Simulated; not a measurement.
All-electron atom: No+ in [Rn] 5f14 7s1 (the NIST ground configuration).

Method: scalar-relativistic Kohn-Sham, r2SCAN, spin-unpolarised, spherical densities, finite nucleus; meta-GGA in the generalised Kohn-Sham scheme; Fermi nuclear charge, rms radius 5.9 fm (estimated from 0.836 A^(1/3) + 0.57 fm); computed with a radial shooting solver on a logarithmic mesh with Libxc functionals.

Energy parts (Ry):
| part | energy |
|---|---|
| total | -73091.6867 |
| kinetic | 90332.6852 |
| electron-nucleus | -189053.6805 |
| Hartree | 26772.2949 |
| exchange-correlation | -1142.9864 |

Orbitals (lengths in bohr, moments of r in powers of bohr; <r^-3> diverges for s and p1/2; r(max) is where P^2 peaks):
orbital  occ.  eigenvalue (Ry)   <1/r>    r(max)      <r>  <r^-3>
1s          2        -11032.32   149.8  0.006631  0.01161       -
2s          2        -2152.769   35.42   0.04083  0.04868       -
2p          6        -1713.531   27.63   0.03612  0.04691   74760
3s          2        -562.2304   12.90    0.1165   0.1260       -
3p          6        -442.7652   10.76    0.1220   0.1328   18940
3d         10        -355.0971   9.830    0.1005   0.1216    1884
4s          2        -152.2794   5.650    0.2584   0.2701       -
4p          6        -113.3410   4.821    0.2812   0.2955    5260
4d         10        -79.75778   4.341    0.2838   0.3054   487.1
4f         14        -46.28763   3.995    0.2425   0.2946   112.6
5s          2        -35.59997   2.611    0.5250   0.5476       -
5p          6        -23.12838   2.209    0.5891   0.6224    1359
5d         10        -11.50522   1.861    0.6544   0.7167   106.8
5f         14         -0.95609   1.285    0.7831    1.050   13.22
6s          2         -5.30390   1.101     1.100    1.211       -
6p          6         -2.46693  0.8303     1.352    1.555   195.4
7s          1         -0.70337  0.3578     3.007    3.475       -

The highest occupied level is 7s at -9.570 eV. The density falls to 0.001 e/bohr^3 at r = 4.32 bohr. The electron density at the nucleus is 1.636e+07 e/bohr^3 (large components only).

Timing: the calculation behind this took 0.17 s on one thread (processor not recorded).
